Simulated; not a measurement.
Kinetic energies: the exact non-interacting value of the Kohn-Sham orbitals and orbital-free approximations, in hartree. Species: Po4+ [Hg]; Bh [Rn] 5f14 6d5 7s2; Rb [Kr] 5s1; Si2+ [Ne] 3s2. Method: non-relativistic Kohn-Sham, exchange-only LDA, spin-polarised, spherical densities, point nucleus; computed with a radial shooting solver on a logarithmic mesh with Libxc functionals. Every spin shell is full or empty, so the densities are truly spherical. Functionals are evaluated on that one density, not self-consistently.

functional         Po4+       Bh       Rb     Si2+
exact           20659.5  36715.9  2932.98  286.347
Thomas-Fermi      19722    35177   2762.3   264.63
von Weizsacker   7191.9    11775   1345.5   181.69
TF + vW           26914    46953   4107.8   446.32
TF + vW/9         20522    36486   2911.8   284.82
TF + vW/5         21161    37533   3031.4   300.97
LC94              20666    36731   2934.1   286.73
APBEK             20670    36736   2936.3   287.11
revAPBEK          20698    36779   2942.5   288.23
Perdew 92         20523    36488   2912.1   284.86
Thakkar           20497    36404   2918.6   286.27
Pearson           20491    36441   2902.2   281.35
LKT               23887    41953   3563.8   378.88
PG1               23174    40787   3430.9   361.60
DePristo-Kress    20620    36643   2930.7   286.35
Ernzerhof         20564    36551   2921.6   286.79

Run times: 4 timed runs behind this took 0.09 to 0.33 s of wall time each, on one thread (processor not recorded).
